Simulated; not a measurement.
All-electron atom: Zn in [Ar] 3d8 4s2 5s2 (not the ground configuration). Calculated with a radial shooting solver on a logarithmic mesh with Libxc functionals: scalar-relativistic Kohn-Sham, r2SCAN, spin-unpolarised, spherical densities, finite nucleus; meta-GGA in the generalised Kohn-Sham scheme; Fermi nuclear charge, rms radius 3.9283 fm.

Unscreened Slater integrals over Kohn-Sham orbitals (hartree). Empty in this configuration: 4p.

| integral | value |
|---|---|
| F0(5s,5s) | 0.15181 |
| F0(5s,4s) | 0.19163 |
| G0(5s,4s) | 0.0090993 |
| F0(5s,3d) | 0.20262 |
| G2(5s,3d) | 0.0049811 |
| F0(5s,3p) | 0.20338 |
| G1(5s,3p) | 0.0036421 |
| F0(5s,4p) | 0.18742 |
| G1(5s,4p) | 0.018639 |
| F0(4s,4s) | 0.43515 |
| F0(4s,3d) | 0.55087 |
| G2(4s,3d) | 0.056300 |
| F0(4s,3p) | 0.55807 |
| G1(4s,3p) | 0.035631 |
| F0(4s,4p) | 0.38757 |
| G1(4s,4p) | 0.25290 |
| F0(3d,3d) | 1.1674 |
| F2(3d,3d) | 0.54644 |
| F4(3d,3d) | 0.34126 |
| F0(3d,3p) | 1.2229 |
| F2(3d,3p) | 0.58230 |
| G1(3d,3p) | 0.71521 |
| G3(3d,3p) | 0.43747 |
| F0(3d,4p) | 0.46088 |
| F2(3d,4p) | 0.096044 |
| G1(3d,4p) | 0.036317 |
| G3(3d,4p) | 0.031603 |
| F0(3p,3p) | 1.2933 |
| F2(3p,3p) | 0.64817 |
| F0(3p,4p) | 0.46546 |
| F2(3p,4p) | 0.083713 |
| G0(3p,4p) | 0.020481 |
| G2(3p,4p) | 0.023525 |
| F0(4p,4p) | 0.35317 |
| F2(4p,4p) | 0.18354 |

Derived for the open shells (J is the average intra-shell exchange parameter used in DFT+U). 3d: Racah B = F2/49 - 5 F4/441 = 0.007283 hartree, C = 35 F4/441 = 0.02708 hartree, C/B = 3.72, F4/F2 = 0.625, J = (F2 + F4)/14 = 0.06341 hartree.

Cost: the run behind this took 0.16 s (wall time) on one thread (processor not recorded).
